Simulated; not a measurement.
Results of a calculation; reference values are marked as such.
Fractional charge and spin in the 7s shell of flerovium: the spin-up occupation runs from 0 to 1 and the spin-down occupation from 0 to 1; the fullest corner is Fl, [Rn] 5f14 6d10 7p(up 1, down 1) 7s(up 1, down 1). Level of theory: scalar-relativistic Kohn-Sham, r2SCAN, spin-polarised, spherical densities, finite nucleus; meta-GGA in the generalised Kohn-Sham scheme; Fermi nuclear charge, rms radius of each element as measured or else 0.836 A^(1/3) + 0.57 fm (a radial shooting solver on a logarithmic mesh with Libxc functionals). Energy (eV) above the fullest corner. The planes named below are the two flat planes that join the four corners, with an edge along up + down = one added electron.

| down \ up | 0 | 0.25 | 0.5 | 0.75 | 1 |
|---|---|---|---|---|---|
| 0 | 49.271 | 41.094 | 33.462 | 26.367 | 19.804 |
| 0.25 | 41.094 | 33.552 | 26.549 | 20.072 | 14.115 |
| 0.5 | 33.462 | 26.549 | 20.164 | 14.295 | 8.930 |
| 0.75 | 26.367 | 20.072 | 14.295 | 9.019 | 4.232 |
| 1 | 19.804 | 14.115 | 8.930 | 4.232 | 0.000 |

Corners above the fullest one (they belong to Fl+ and the next ion): (up 1, down 0) 19.804 eV, (up 0, down 1) 19.804 eV, (up 0, down 0) 49.271 eV. With half an added electron in each spin the energy lies 0.360 eV from the planes, and with half an added electron in spin up alone -1.075 eV. The planes are only a guide here: the flat-plane condition holds for ground states with one frontier orbital, while this shell lies below other occupied shells, so the corners above the fullest one are inner-hole states and not the ground states of those ions.

Time and hardware: 15 timed runs behind this took 0.43 to 0.69 s of wall time each (median 0.45 s), on one thread (processor not recorded).
